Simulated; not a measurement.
Starting geometry of a relaxation: SnFCl2, start shape: T-shaped, trans Cl/F.

```xyz
4

Sn    -0.6349     0.0000     0.1185
F     -0.6349     0.0000     2.1838
Cl    -0.6349     0.0000    -2.4209
Cl     1.9046     0.0000     0.1185
```
Charge 0, spin multiplicity 2.

Method: B3LYP (VWN5)-D3(BJ)/def2-TZVP with def2 ECPs, unrestricted as run.

After 11 energy evaluations the energy has fallen by 0.58 eV and the intended bonds are there, in a shape that is planar with angles of 104°, 104° and 153°. The end point (C2v): first-order saddle, 115i cm⁻¹. The lowest imaginary mode moves mainly F2, Cl3, Cl4, Sn1. The symmetry of the start probably held the run here.
Followed downhill from there, the structure relaxes by a further 0.49 eV and now the bonds are those of the previous point, in a shape that is pyramidal, angles summing to 321° (now against before: Cl–Sn 2.36 against 2.44 Å; sorted bond angles differing by up to 43°). The end point (Cs): minimum.

Final distances Sn1–F2 1.934 Å, Sn1–Cl3 2.358 Å, Sn1–Cl4 2.358 Å; angles at Sn1 105, 105, 110°.

At the end point <S²> = 0.75. Spin–orbit coupling is left out, which matters for heavy atoms. Bonds are judged by distance (1.2 times the sum of covalent radii, 1.32 for bridging hydrogen, 1.5 where pieces are held stiffly; atoms across a flat four-ring of two O, N, S or halogen bridges, and doubly bridged s-block atoms, are not joined).
